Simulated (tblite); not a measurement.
C6H8BBrF2.
Numbering: `[F:1][B:2]([F:3])[C@@H:4]1[C@@H:5]2[CH2:6][C@H:7]1[C@@H:8]([Br:9])[CH2:10]2` (hydrogens: H11 on C4; H12 on C5; H13, H14 on C6; H15 on C7; H16 on C8; H17, H18 on C10)

Computed with GFN2-xTB (tblite), gas phase: L-BFGS steps from a force-field or distance-geometry start until the largest atomic force falls under 0.01 eV/Å.

Step 7: E = -865.1532 eV
```
atom  x, y, z in Å  |  force x, y, z in eV/Å
F1      3.0674   -0.3354    1.7080    0.124   0.008   0.208
B2      2.3145   -0.1971    0.6418    0.016  -0.345  -0.093
F3      2.9986   -0.1405   -0.4807    0.108   0.014  -0.081
C4      0.7573   -0.0427    0.7253    0.239  -0.012   0.030
C5     -0.2194   -1.0811    0.0972   -0.011   0.091  -0.031
C6      0.0876   -0.4432   -1.2643    0.029   0.010  -0.025
C7      0.2040    0.8400   -0.4242   -0.030  -0.012   0.034
C8     -1.1939    1.0348    0.1298   -0.208  -0.022  -0.013
Br9    -2.3928    1.9949   -1.0654   -0.078   0.018  -0.139
C10    -1.5851   -0.4404    0.3600   -0.106   0.099   0.052
H11     0.4927    0.2850    1.7362   -0.082  -0.090  -0.015
H12    -0.1194   -2.1503    0.2824    0.003   0.168  -0.018
H13     1.0300   -0.7599   -1.6943    0.053   0.030  -0.038
H14    -0.7032   -0.4924   -2.0143    0.086   0.099   0.027
H15     0.7576    1.7100   -0.7728   -0.148  -0.033   0.006
H16    -1.1864    1.6072    1.0589   -0.063   0.091  -0.088
H17    -2.3112   -0.7728   -0.3827   -0.035  -0.063   0.067
H18    -2.0069   -0.6096    1.3475    0.102  -0.051   0.118
```

Step 8: E = -865.1654 eV
```
atom  x, y, z in Å  |  force x, y, z in eV/Å
F1      3.0761   -0.3381    1.7115    0.127  -0.007   0.207
B2      2.3251   -0.2032    0.6446   -0.223  -0.260  -0.113
F3      3.0049   -0.1443   -0.4794    0.132   0.001  -0.089
C4      0.7604   -0.0406    0.7266    0.205  -0.073  -0.017
C5     -0.2209   -1.0786    0.0952    0.041   0.079   0.022
C6      0.0891   -0.4416   -1.2663    0.017   0.013   0.006
C7      0.1976    0.8402   -0.4240    0.089  -0.018   0.079
C8     -1.2026    1.0362    0.1274   -0.094  -0.063  -0.014
Br9    -2.3943    1.9975   -1.0685   -0.112   0.012  -0.182
C10    -1.5883   -0.4388    0.3628   -0.050   0.053   0.045
H11     0.4944    0.2767    1.7421   -0.066  -0.062  -0.079
H12    -0.1203   -2.1474    0.2846   -0.006   0.170  -0.036
H13     1.0304   -0.7600   -1.7006    0.042   0.060   0.024
H14    -0.6961   -0.4858   -2.0202    0.017   0.074   0.018
H15     0.7493    1.7090   -0.7733   -0.120   0.027  -0.007
H16    -1.1927    1.6182    1.0487   -0.059   0.067  -0.014
H17    -2.3161   -0.7769   -0.3740   -0.051  -0.060   0.021
H18    -2.0049   -0.6159    1.3510    0.110  -0.012   0.130
```

Q: Estimate the geometry and energy of step 9. (The exact step hangs on the optimiser's Hessian estimate; all steps are aligned on step 8, rigid shifts and turns removed.)

A: E = -865.1756 eV, largest force 0.291 eV/Å
```
atom  x, y, z in Å  |  force x, y, z in eV/Å
F1      3.0847   -0.3399    1.7175    0.044  -0.025   0.070
B2      2.3335   -0.2160    0.6455   -0.256  -0.122  -0.066
F3      3.0126   -0.1471   -0.4799    0.105  -0.037  -0.011
C4      0.7654   -0.0401    0.7274    0.089  -0.112  -0.048
C5     -0.2218   -1.0742    0.0938    0.052   0.040   0.047
C6      0.0912   -0.4396   -1.2676    0.001   0.027   0.027
C7      0.1930    0.8399   -0.4223    0.146  -0.002   0.085
C8     -1.2118    1.0368    0.1251    0.047  -0.057  -0.006
Br9    -2.3978    1.9997   -1.0750   -0.109  -0.015  -0.191
C10    -1.5920   -0.4365    0.3661    0.015  -0.021   0.033
H11     0.4941    0.2683    1.7450   -0.022  -0.037  -0.111
H12    -0.1211   -2.1412    0.2856   -0.012   0.112  -0.039
H13     1.0320   -0.7589   -1.7054    0.023   0.083   0.078
H14    -0.6897   -0.4785   -2.0241   -0.041   0.051   0.001
H15     0.7396    1.7083   -0.7738   -0.073   0.097  -0.017
H16    -1.1992    1.6284    1.0397   -0.067   0.040   0.026
H17    -2.3209   -0.7816   -0.3661   -0.054  -0.049   0.009
H18    -2.0005   -0.6213    1.3569    0.109   0.028   0.112
```

The energy changes by -0.0102 eV. The first-order estimate −F·Δx gives -0.0150 eV and the mean of the old and new forces, exact on a quadratic surface, -0.0102 eV. The step makes an angle of 55° with the force vector and moves no atom by more than 0.015 Å.

The cost below is that of the whole relaxation. Time: 0.7 s. Hardware: an Arm Neoverse N1 with one thread, on a shared host.
